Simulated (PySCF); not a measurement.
Someone meant to run PySCF with CASSCF(4,5)/STO-3G on C3H8F2GaN (SMILES CC(C)[NH][Ga]([F])[F]), singlet, at a GFN2-xTB geometry (such geometries of metal compounds can be far from the true shape).

PySCF was given this input:
```python
from pyscf import gto, scf, mcscf
import numpy

mol = gto.Mole()
mol.atom = '''
    Ga    0.344138    0.105685    0.889258
    F    -0.050324   -1.403558    1.679442
    F     1.002514    1.288778    2.001480
    N    -0.007906    0.752355   -0.806072
    C    -0.235604   -0.073482   -1.988948
    C    -0.646185   -1.470824   -1.549647
    C    -1.342982    0.586549   -2.814562
    H     0.566251    1.567274   -0.998287
    H     0.674525   -0.138259   -2.602672
    H    -0.916831   -2.088317   -2.402068
    H     0.181375   -1.947652   -1.015974
    H    -1.498689   -1.398792   -0.871529
    H    -1.537791    0.001506   -3.709349
    H    -2.253048    0.650408   -2.223868
    H    -1.049801    1.590686   -3.110095
'''
mol.basis = 'sto-3g'
mol.charge = 0
mol.spin = 0
mol.verbose = 4
mol.build()

mf = scf.RHF(mol)
mf.kernel()
mc = mcscf.CASSCF(mf, 5, 5)
mc.fix_spin_(ss=0.0)
mc.kernel()
occ = numpy.linalg.eigvalsh(mc.fcisolver.make_rdm1(mc.ci, mc.ncas, mc.nelecas))[::-1]
ss = mc.fcisolver.spin_square(mc.ci, mc.ncas, mc.nelecas)[0]
print('natural occupations', occ.round(4), ' <S^2>', round(ss, 4))
```

What the program printed (banner, timings and long lists left out):

```
diis_damp = 0
SCF conv_tol = 1e-09
SCF conv_tol_grad = None
SCF max_cycles = 50
direct_scf = True
direct_scf_tol = 1e-13
Set gradient conv threshold to 3.16228e-05
Initial guess from minao.
init E= -2265.7000078772
  HOMO = -0.433135461812865  LUMO = -0.284397066581438  gap/eV = 4.04738
cycle= 1 E= -2267.39172381584  delta_E= -1.69  |g|= 0.594  |ddm|= 4.51
  HOMO = -0.0936398387831974  LUMO = 0.288809244889321  gap/eV = 10.40697
cycle= 2 E= -2267.59860341803  delta_E= -0.207  |g|= 0.171  |ddm|= 1.35
  HOMO = -0.223792181912214  LUMO = 0.251354451982475  gap/eV = 12.92940
cycle= 3 E= -2267.61361721163  delta_E= -0.015  |g|= 0.0552  |ddm|= 0.364
  HOMO = -0.271901365274072  LUMO = 0.233990572552819  gap/eV = 13.76602
cycle= 4 E= -2267.61562041686  delta_E= -0.002  |g|= 0.0215  |ddm|= 0.134
  HOMO = -0.276660455868384  LUMO = 0.231949895798351  gap/eV = 13.83999
cycle= 5 E= -2267.61598498612  delta_E= -0.000365  |g|= 0.00726  |ddm|= 0.0636
  HOMO = -0.277283384945319  LUMO = 0.231955316375318  gap/eV = 13.85709
cycle= 6 E= -2267.61604312738  delta_E= -5.81e-05  |g|= 0.00368  |ddm|= 0.0227
  HOMO = -0.277909429038338  LUMO = 0.231695887602479  gap/eV = 13.86707
cycle= 7 E= -2267.61606899179  delta_E= -2.59e-05  |g|= 0.00134  |ddm|= 0.022
  HOMO = -0.278013682256829  LUMO = 0.231770189503465  gap/eV = 13.87193
cycle= 8 E= -2267.61607343669  delta_E= -4.44e-06  |g|= 0.000584  |ddm|= 0.00889
  HOMO = -0.278152572217338  LUMO = 0.23175955766387  gap/eV = 13.87542
cycle= 9 E= -2267.61607432349  delta_E= -8.87e-07  |g|= 0.00024  |ddm|= 0.00428
  HOMO = -0.278161799862387  LUMO = 0.231785513450852  gap/eV = 13.87637
cycle= 10 E= -2267.61607445708  delta_E= -1.34e-07  |g|= 0.000105  |ddm|= 0.00156
  HOMO = -0.27817964795949  LUMO = 0.231785371307636  gap/eV = 13.87685
cycle= 11 E= -2267.61607448328  delta_E= -2.62e-08  |g|= 3.75e-05  |ddm|= 0.000768
  HOMO = -0.278180369231841  LUMO = 0.231785033994602  gap/eV = 13.87687
cycle= 12 E= -2267.61607448669  delta_E= -3.41e-09  |g|= 1.4e-05  |ddm|= 0.00026
  HOMO = -0.278179024429495  LUMO = 0.231785851217783  gap/eV = 13.87685
cycle= 13 E= -2267.61607448717  delta_E= -4.75e-10  |g|= 6.05e-06  |ddm|= 9.1e-05
  HOMO = -0.278178958306102  LUMO = 0.231785947031712  gap/eV = 13.87685
Extra cycle  E= -2267.61607448722  delta_E= -4.91e-11  |g|= 4.13e-06  |ddm|= 1.72e-05
converged SCF energy = -2267.61607448722
Traceback (most recent call last):
  File "input.py", line 32, in <module>
  File "site-packages/pyscf/mcscf/mc1step.py", line 870, in kernel
  File "site-packages/pyscf/mcscf/casci.py", line 875, in check_sanity
  File "site-packages/pyscf/mcscf/casci.py", line 825, in ncore
AssertionError
```

**Question.** Diagnose this run.

**Answer.** The active electrons leave an odd number for the core. The run stops with an error: `AssertionError`. Mend: 4 active electrons.
```diff
 mf.kernel()
-mc = mcscf.CASSCF(mf, 5, 5)
+mc = mcscf.CASSCF(mf, 5, 4)
 mc.fix_spin_(ss=0.0)
```
The mended run converges to -2267.65612 Eh.
